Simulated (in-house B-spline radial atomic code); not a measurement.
Configurations of the fermium ion Fm⁵⁺, with energies counted from [Rn] (5f5/2)6 (5f7/2)3. Method: Dirac-Hartree-Fock, average of each configuration as written, Fermi nucleus of rms radius 5.88517 fm. Calculated with a radial B-spline atomic code at the basis-set limit. Energies include first-order Breit, QED and recoil terms.

Occupations are held fixed; configurations that lie above the ionisation limit could autoionise.

```
                                                  configuration  E - E(ref) (eV)  highest orbital  its <r> (bohr)
                                         [Rn] (5f5/2)3 (5f7/2)6           7.7053            5f7/2          0.9944
                                         [Rn] (5f5/2)2 (5f7/2)7           8.8644            5f7/2           0.993
                                [Rn] (5f5/2)4 (5f7/2)4 (8d3/2)1           62.298            8d3/2           6.285
[Xe] 4f14 5d10 (5f5/2)6 (5f7/2)3 6s2 (6p1/2)1 (6p3/2)4 (7d5/2)1            75.99            7d5/2           4.018
[Xe] 4f14 5d10 (5f5/2)1 (5f7/2)8 6s2 (6p1/2)1 (6p3/2)4 (8f7/2)1           98.822            8f7/2           8.494
```

Problem. Order these further configurations by energy, lowest first.
A. [Rn] (5f5/2)1 (5f7/2)8
B. [Xe] (4f5/2)5 (4f7/2)8 5d10 (5f5/2)6 (5f7/2)3 6s2 6p6 9s1
C. [Rn] (5f7/2)8 (7g9/2)1
D. [Xe] 4f14 5d10 (5f5/2)4 (5f7/2)5 6s2 (6p1/2)1 (6p3/2)4 (7p3/2)1
E. [Xe] 4f14 5d10 (5f5/2)4 (5f7/2)5 6s2 (6p1/2)2 (6p3/2)3 8s1

Solution. A (9.3171 eV), E (62.695 eV), D (71.07 eV), C (75.161 eV), B (652.05 eV).

Problem. How far above the reference does [Rn] (5f5/2)4 (5f7/2)4 (6d3/2)1 lie?

Solution. 25.022 eV; its least bound orbital is 6d3/2 with <r> = 1.888 bohr.

Timing: 12 timed runs behind this needed 1.4 to 1.7 s of wall time each (median 1.6 s), on one thread (processor not recorded).
